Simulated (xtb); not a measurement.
xtb input (GFN2-xTB):

```bash
xtb mol.xyz --gfn 2 --sp --chrg 1 --uhf 0
```
mol.xyz:
```
2

Ba    -0.00000000    -0.00000000    -0.28999881
F      0.00000000     0.00000000     1.80443702
```

End of the output:

```
         :::::::::::::::::::::::::::::::::::::::::::::::::::::
         ::                     SUMMARY                     ::
         :::::::::::::::::::::::::::::::::::::::::::::::::::::
         :: total energy              -4.739402508894 Eh    ::
         :: gradient norm              0.031015829307 Eh/a0 ::
         :: HOMO-LUMO gap              0.973993642344 eV    ::
         ::.................................................::
         :: SCC energy                -4.742017139298 Eh    ::
         :: -> isotropic ES            0.227030068490 Eh    ::
         :: -> anisotropic ES          0.002569654815 Eh    ::
         :: -> anisotropic XC         -0.001414850031 Eh    ::
         :: -> dispersion             -0.000523220581 Eh    ::
         :: repulsion energy           0.002614630404 Eh    ::
         :: add. restraining           0.000000000000 Eh    ::
         :: total charge               1.000000000493 e     ::
         :::::::::::::::::::::::::::::::::::::::::::::::::::::

           -------------------------------------------------
          |                Property Printout                |
           -------------------------------------------------

    * Orbital Energies and Occupations

         #    Occupation            Energy/Eh            Energy/eV
      -------------------------------------------------------------
         1        2.0000           -1.0693506             -29.0985
         2        2.0000           -0.7757125             -21.1082
         3        2.0000           -0.7650438             -20.8179
         4        2.0000           -0.7650438             -20.8179 (HOMO)
         5                         -0.7292501             -19.8439 (LUMO)
Note: The following floating-point exceptions are signalling: IEEE_INVALID_FLAG IEEE_UNDERFLOW_FLAG IEEE_DENORMAL
normal termination of xtb
         6                         -0.5600560             -15.2399
         7                         -0.5600560             -15.2399
         8                         -0.4653460             -12.6627
         9                         -0.2264374              -6.1617
        10                         -0.2264374              -6.1617
        11                         -0.1846195              -5.0238
        12                         -0.1846195              -5.0238
        13                          0.1413414               3.8461
      -------------------------------------------------------------
                  HL-Gap            0.0357936 Eh            0.9740 eV
             Fermi-level           -0.7468177 Eh          -20.3219 eV

     #   Z          covCN         q      C6AA      α(0)
     1  56 Ba       0.594     1.022  4124.507   287.525
     2   9 F        0.594    -0.022     9.591     3.652

 Mol. C6AA /au·bohr⁶  :       4364.969859
 Mol. C8AA /au·bohr⁸  :    1293423.382602
 Mol. α(0) /au        :        291.176888

Wiberg/Mayer (AO) data.
largest (>0.10) Wiberg bond orders for each atom

 ---------------------------------------------------------------------------
     #   Z sym  total        # sym  WBO       # sym  WBO       # sym  WBO
 ---------------------------------------------------------------------------
     1  56 Ba   1.457 --     2 F    1.457
     2   9 F    1.457 --     1 Ba   1.457
 ---------------------------------------------------------------------------

Topologies differ in total number of bonds
Writing topology from bond orders to xtbtopo.mol

molecular dipole:
                 x           y           z       tot (Debye)
 q only:        0.000       0.000      -0.634
   full:        0.000      -0.000      -1.416       3.600
molecular quadrupole (traceless):
                xx          xy          yy          xz          yz          zz
 q only:       -0.027       0.000      -0.027       0.000       0.000       0.054
  q+dip:        0.216       0.000       0.216       0.000       0.000      -0.431
   full:        1.671      -0.000       1.671       0.000       0.000      -3.341

           -------------------------------------------------
          | TOTAL ENERGY               -4.739402508894 Eh   |
          | GRADIENT NORM               0.031015829307 Eh/α |
          | HOMO-LUMO GAP               0.973993642344 eV   |
           -------------------------------------------------

------------------------------------------------------------------------
------------------------------------------------------------------------
 total:
 SCF:
```
